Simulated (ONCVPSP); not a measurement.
Varying the ONCV potential for At

Base potential:

| Item | Value |
| --- | --- |
| Element | At (Z = 85) |
| Generator | ONCVPSP 4.0.1 |
| Type | optimised norm-conserving Vanderbilt (ONCV) |
| Functional | PBE |
| Relativity | scalar-relativistic |
| Frozen core | [Xe] |
| Valence charge | 31 |
| Reference configuration | 4f14 5d10 6s2 6p5 |
| Partial waves | 6s: rc 1.80 bohr, ncon 4, nbas 9, qcut 2.8 1/bohr, 2 projectors, debl 3.1 Ha; 6p: rc 2.00 bohr, ncon 5, nbas 8, qcut 4.6 1/bohr, 1 projector; 5d: rc 1.85 bohr, ncon 3, nbas 8, qcut 9 1/bohr, 2 projectors, debl 1.5 Ha; 4f: rc 0.55 bohr, ncon 3, nbas 7, qcut 35.1 1/bohr, 1 projector |
| Local potential | polynomial inside 0.35 bohr (lpopt 2, dvloc0 3 Ha) |
| Core correction | Teter function, fcfact 2.5, rcfact 1.65 |

All-electron outer shells of the reference configuration (PBE, scalar-relativistic, ld1.x):

```json
{"shell": "4f", "level (eV)": "-194.49", "outermost node (bohr)": "–", "outermost maximum (bohr)": "0.33"}
{"shell": "5s", "level (eV)": "-186.52", "outermost node (bohr)": "0.43", "outermost maximum (bohr)": "0.74"}
{"shell": "5p", "level (eV)": "-116.83", "outermost node (bohr)": "0.46", "outermost maximum (bohr)": "0.82"}
{"shell": "5d", "level (eV)": "-39.62", "outermost node (bohr)": "0.49", "outermost maximum (bohr)": "0.97"}
{"shell": "6s", "level (eV)": "-19.37", "outermost node (bohr)": "0.93", "outermost maximum (bohr)": "1.70"}
{"shell": "6p", "level (eV)": "-6.67", "outermost node (bohr)": "1.07", "outermost maximum (bohr)": "2.19"}
```

Cutoffs, loose and tight: the cutoffs (Ha) at which the residual kinetic energy of the hardest occupied pseudo-wave falls to 1 and 0.1 mHa per electron. They do not see the model core or the augmentation charge, which bear on the density cutoff. Test errors are all-electron minus pseudo excitation energies from the reference, over the configurations 4f14 5d10 6s2 6p4; 4f14 5d10 6s2 6p3; 4f14 5d10 6s2 6p2; 4f14 5d10 6s1 6p5. A dash means not determined; rows that change the core or the reference have their own tests.

A true bound ghost makes a file unfit for plane-wave use even where its test errors are small: the radial tests pick states by their node count and pass the ghost by.

```tsv
change	outcome	cutoff, loose	cutoff, tight	bound ghosts	GHOST(+) flags above zero	largest test error (meV)
base	generated	485 Ha	533 Ha	s, p, d	s	-4.4
core correction Teter function, fcfact 1.4, rcfact 1.65	generated	485 Ha	533 Ha	s, p, d	s	-2.4
core correction Teter function, fcfact 3.4, rcfact 1.65	generated	485 Ha	533 Ha	s, p, d	s	-7.3
core correction Teter function, fcfact 4.7, rcfact 1.65	generated	485 Ha	533 Ha	s, p, d	s	-12
core correction Teter function, fcfact 5.4, rcfact 1.65	generated	485 Ha	533 Ha	s, p, d	s	-15
core correction Teter function, fcfact 6.6, rcfact 1.65	generated	485 Ha	533 Ha	s, p, d	s	-20
```

Question: What comes out with this change to the base: core correction Teter function, fcfact 7.2, rcfact 1.65?

Answer: outcome: generated; cutoff, loose: 485 Ha; cutoff, tight: 533 Ha; bound ghosts: s, p, d; GHOST(+) flags above zero: s; largest test error (meV): -23.

Reading the sweep of the fcfact (base included, trends over the rows without a ghost): Bound ghosts are found at 1.4, 2.5, 3.4, 4.7, 5.4, 6.6, 7.2. Every judged row has one, so this setting neither creates nor removes them.

Cost: 7 timed runs behind this took 3.5 to 3.8 s of wall time each (median 3.5 s), on one thread (processor not recorded).
